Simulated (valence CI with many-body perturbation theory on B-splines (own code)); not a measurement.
## Forbidden lines of Hs XXXVII

Computed by relativistic CI+MBPT: four valence electrons over a frozen Dirac-Fock core [Xe] 4f14, radial functions for each j: 9 s, 9 p, 10 d, 8 f, 5 g, 3 h, 1 i, with the one-electron correlation potential Σ1, the two-electron term Σ2, the three-electron term Σ3, Breit, model QED; selected CI, second order for the rest (own B-spline code, finite nucleus).

No measured spectrum was set against this ion. As an estimate, large intervals hold to a few tenths of a per cent, small ones and those within an open d or f shell to about a per cent. The list stops below the first excitations out of the core. Only levels of the ground parity were solved; by the run's estimate the other parity begins above the list, which can be wrong where configurations are misplaced.

Lines 51 to 100 of 100 in falling wavelength, among levels below 120.53 eV, chosen from the decays that carry over 1 % of a level's rate. Wavelengths and rates use the calculated energies. Electric multipoles are in the length gauge, E1 and E2 with the static RPA response of the core. Weak lines are less certain than strong ones. Lines between different terms over intervals too small for the method are left out, as are lines whose strength nearly cancels. The highest levels of a list are the least certain. Branching is blank where the lifetime is uncertain.

Levels are named by their leading jj configuration (3d3/2^4 stands for four electrons in 3d with j = 3/2), which in mixed levels can hold well under half, so a name can repeat and another be missing. Letters in brackets count levels of one name in rising energy.

| λ vac (nm) | Upper | Lower | Type | A (s⁻¹) | Branch % |
| --- | --- | --- | --- | --- | --- |
| 38.86 | (5d3/2^2 5d5/2^2) J=3 [b] | (5d3/2^3 5d5/2) J=2 | M1 | 5.07e+03 | 2.7 |
| 38.43 | (5d3/2 5d5/2^3) J=3 [b] | (5d3/2^2 5d5/2^2) J=2 [b] | M1 | 6.79e+04 | 17.2 |
| 38.24 | (5d3/2 5d5/2^3) J=2 [a] | (5d3/2^2 5d5/2^2) J=3 [b] | M1 | 1.54e+05 | 29.8 |
| 38.22 | (5d3/2 5d5/2^3) J=5 | (5d3/2^2 5d5/2^2) J=5 | M1 | 9.00e+04 | 26.5 |
| 38.13 | (5d3/2 5d5/2^3) J=1 [b] | (5d3/2^2 5d5/2^2) J=2 [c] | M1 | 1.40e+05 | 30.0 |
| 38.10 | (5d3/2 5d5/2^3) J=3 [b] | (5d3/2^2 5d5/2^2) J=4 [b] | M1 | 5.22e+04 | 13.3 |
| 37.91 | (5d3/2^2 5d5/2^2) J=3 [b] | (5d3/2^3 5d5/2) J=4 | M1 | 1.41e+05 | 74.1 |
| 37.88 | (5d3/2^2 5d5/2^2) J=2 [b] | (5d3/2^3 5d5/2) J=2 | M1 | 7.84e+04 | 84.4 |
| 37.85 | (5d3/2 5d5/2^3) J=3 [c] | (5d3/2^2 5d5/2^2) J=2 [c] | M1 | 1.04e+05 | 30.6 |
| 37.81 | (5d3/2 5d5/2^3) J=6 | (5d3/2^2 5d5/2^2) J=5 | M1 | 1.52e+05 | 54.0 |
| 37.46 | (5d3/2 5d5/2^3) J=3 [b] | (5d3/2^2 5d5/2^2) J=3 [b] | M1 | 1.52e+05 | 38.5 |
| 37.35 | (5d3/2 5d5/2^3) J=3 [a] | (5d3/2^2 5d5/2^2) J=2 [a] | M1 | 3.84e+05 | 56.9 |
| 37.28 | (5d3/2^2 5d5/2^2) J=4 [b] | (5d3/2^3 5d5/2) J=4 | M1 | 1.21e+03 |  |
| 37.25 | (5d3/2 5d5/2^3) J=2 [a] | (5d3/2^2 5d5/2^2) J=1 | M1 | 5.57e+04 | 10.8 |
| 36.83 | (5d3/2^3 5d5/2) J=2 | (5d3/2^4) J=0 | E2 | 1.11e+03 | 63.1 |
| 36.62 | (5d3/2 5d5/2^3) J=2 [b] | (5d3/2^2 5d5/2^2) J=2 [c] | M1 | 1.62e+05 | 48.5 |
| 36.28 | (5d3/2 5d5/2^3) J=5 | (5d3/2^2 5d5/2^2) J=4 [a] | M1 | 5.67e+04 | 16.7 |
| 35.89 | (5d3/2 5d5/2^3) J=1 [a] | (5d3/2^2 5d5/2^2) J=0 [a] | M1 | 2.94e+05 | 36.0 |
| 35.76 | (5d3/2 5d5/2^3) J=1 [a] | (5d3/2^2 5d5/2^2) J=2 [a] | M1 | 3.31e+05 | 40.5 |
| 34.84 | (5d3/2^2 5d5/2^2) J=2 [c] | (5d3/2^3 5d5/2) J=3 | M1 | 2.36e+05 | 73.3 |
| 34.47 | (5d3/2 5d5/2^3) J=2 [a] | (5d3/2^2 5d5/2^2) J=3 [a] | M1 | 1.32e+05 | 25.6 |
| 34.46 | (5d3/2 5d5/2^3) J=0 | (5d3/2^2 5d5/2^2) J=1 | M1 | 3.05e+05 | 98.8 |
| 34.18 | (5d3/2 5d5/2^3) J=1 [b] | (5d3/2^2 5d5/2^2) J=2 [b] | M1 | 9.93e+03 | 2.1 |
| 33.98 | (5d3/2^2 5d5/2^2) J=2 [c] | (5d3/2^3 5d5/2) J=2 | M1 | 8.20e+04 | 25.4 |
| 33.83 | (5d3/2 5d5/2^3) J=3 [b] | (5d3/2^2 5d5/2^2) J=3 [a] | M1 | 4.00e+04 | 10.2 |
| 33.70 | (5d3/2 5d5/2^3) J=3 [c] | (5d3/2^2 5d5/2^2) J=4 [b] | M1 | 1.68e+04 | 5.0 |
| 33.55 | (5d3/2 5d5/2^3) J=3 [b] | (5d3/2^2 5d5/2^2) J=4 [a] | M1 | 4.44e+04 | 11.3 |
| 33.50 | (5d3/2^2 5d5/2^2) J=4 [c] | (5d3/2^3 5d5/2) J=3 | M1 | 8.55e+04 | 96.5 |
| 33.06 | (5d3/2^2 5d5/2^2) J=2 [b] | (5d3/2^3 5d5/2) J=1 | M1 | 9.61e+03 | 10.3 |
| 32.96 | (5d3/2 5d5/2^3) J=2 [b] | (5d3/2^2 5d5/2^2) J=2 [b] | M1 | 9.60e+03 | 2.9 |
| 32.89 | (5d3/2 5d5/2^3) J=4 [b] | (5d3/2^2 5d5/2^2) J=3 [b] | M1 | 9.82e+04 | 27.8 |
| 32.65 | (5d3/2 5d5/2^3) J=1 [b] | (5d3/2^2 5d5/2^2) J=1 | M1 | 7.37e+04 | 15.8 |
| 32.43 | (5d3/2 5d5/2^3) J=3 [b] | (5d3/2^2 5d5/2^2) J=2 [a] | M1 | 8.96e+03 | 2.3 |
| 32.25 | (5d3/2 5d5/2^3) J=2 [b] | (5d3/2^2 5d5/2^2) J=3 [b] | M1 | 2.80e+04 | 8.4 |
| 31.54 | (5d3/2 5d5/2^3) J=2 [b] | (5d3/2^2 5d5/2^2) J=1 | M1 | 6.40e+04 | 19.2 |
| 31.14 | (5d3/2 5d5/2^3) J=4 [b] | (5d3/2^2 5d5/2^2) J=5 | M1 | 1.15e+05 | 32.6 |
| 30.40 | (5d3/2^2 5d5/2^2) J=2 [d] | (5d3/2^3 5d5/2) J=3 | M1 | 4.52e+03 | 22.4 |
| 30.40 | (5d3/2^2 5d5/2^2) J=2 [d] | (5d3/2^3 5d5/2) J=3 | E2 | 2.06e+03 | 10.2 |
| 30.32 | (5d3/2 5d5/2^3) J=3 [c] | (5d3/2^2 5d5/2^2) J=3 [a] | M1 | 2.17e+04 | 6.4 |
| 30.06 | (5d3/2 5d5/2^3) J=4 [b] | (5d3/2^2 5d5/2^2) J=3 [a] | M1 | 6.39e+03 | 1.8 |
| 29.84 | (5d3/2 5d5/2^3) J=4 [b] | (5d3/2^2 5d5/2^2) J=4 [a] | M1 | 2.89e+04 | 8.2 |
| 29.74 | (5d3/2^2 5d5/2^2) J=2 [d] | (5d3/2^3 5d5/2) J=2 | M1 | 9.09e+03 | 45.1 |
| 29.74 | (5d3/2^2 5d5/2^2) J=2 [d] | (5d3/2^3 5d5/2) J=2 | E2 | 6.53e+02 | 3.2 |
| 29.52 | (5d3/2 5d5/2^3) J=2 [b] | (5d3/2^2 5d5/2^2) J=3 [a] | M1 | 4.79e+04 | 14.4 |
| 29.44 | (5d3/2 5d5/2^3) J=1 [b] | (5d3/2^2 5d5/2^2) J=0 [a] | M1 | 2.63e+04 | 5.6 |
| 29.35 | (5d3/2 5d5/2^3) J=1 [b] | (5d3/2^2 5d5/2^2) J=2 [a] | M1 | 8.59e+04 | 18.4 |
| 26.69 | (5d3/2^2 5d5/2^2) J=2 [d] | (5d3/2^3 5d5/2) J=1 | M1 | 6.51e+02 | 3.2 |
| 26.51 | (5d3/2^2 5d5/2^2) J=0 [b] | (5d3/2^3 5d5/2) J=2 | E2 | 6.17e+03 | 7.0 |
| 24.06 | (5d3/2^2 5d5/2^2) J=0 [b] | (5d3/2^3 5d5/2) J=1 | M1 | 7.30e+04 | 83.0 |
| 16.45 | (5d3/2^2 5d5/2^2) J=2 [d] | (5d3/2^4) J=0 | E2 | 1.01e+03 | 5.0 |

Run time: the run behind this needed 2.5 min of wall time on one thread of Arm Neoverse V1. The host was shared, so the time is rough.
